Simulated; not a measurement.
Reactions of BrClFH₃Si₂ (`F[Si]([SiH3])(Cl)Br`).

Calculated with an electronic-structure code (gas phase, PBE0-D4/def2-TZVP geometries, no zero-point term in ΔE). CBS: MP2 limit from def2 TZ/QZ plus the TZ coupled-cluster correction, frozen cores. This one scheme is used for every species. Open shells (•) are unrestricted, without spin–orbit coupling. For Br, Ge outer-core shells are correlated without core-valence functions, which leaves a few kJ/mol of doubt a bond. Scalar relativity is left out up to krypton. One conformer a species, not always the lowest.

Task: Order these by ΔE at CCSD(T)/CBS, lowest first. (Estimate.)
A. `F[Si]([SiH3])(Cl)Br` + `F[CH]([GeH3])Br` → `F[Si](Cl)(Br)Br` + `F[CH]([SiH3])[GeH3]`
B. `F[Si]([SiH3])(Cl)Br` → `F[Si]Cl` + `[SiH3]Br`
C. `F[Si]([SiH3])(Cl)Br` + H₂O → `O[Si](F)([SiH3])Cl` + HBr
D. `F[Si]([SiH3])(Cl)Br` + HCl → `F[Si]([SiH3])(Cl)Cl` + HBr
E. `F[Si]([SiH3])(Cl)Br` → `F[Si](Cl)Br`• + `[SiH3]`•
F. `F[Si]([SiH3])(Cl)Br` + HBr → `F[Si](Cl)(Br)Br` + SiH₄
G. `F[Si]([SiH3])(Cl)Br` + `[NH2][AlH][SiH3]` → `F[Si]([SiH3])([SiH3])Cl` + `[NH2][AlH][Br]`
H. `F[Si]([SiH3])(Cl)Br` + NH₃ → `N[Si](F)(Cl)Br` + SiH₄

Result: A (-1.26 eV), F (-0.90 eV), H (-0.73 eV), G (-0.61 eV), C (-0.14 eV), D (-0.03 eV), B (+1.56 eV), E (+3.55 eV).

Largest T1 diagnostic: 0.015, for `[SiH3]`•.

Wall times of runs on species here (2 to 11 atoms): PBE0-D4/def2-TZVP relaxation (19 runs), 0.65 to 44 s each; PBE0-D4/def2-TZVP vibrational analysis (17 runs), 0.8 s to 2.3 min each. They ran on 2 to 4 threads of various AMD EPYC, Arm Neoverse and Intel Xeon processors (where recorded). Some hosts were shared, and the program was a development build.
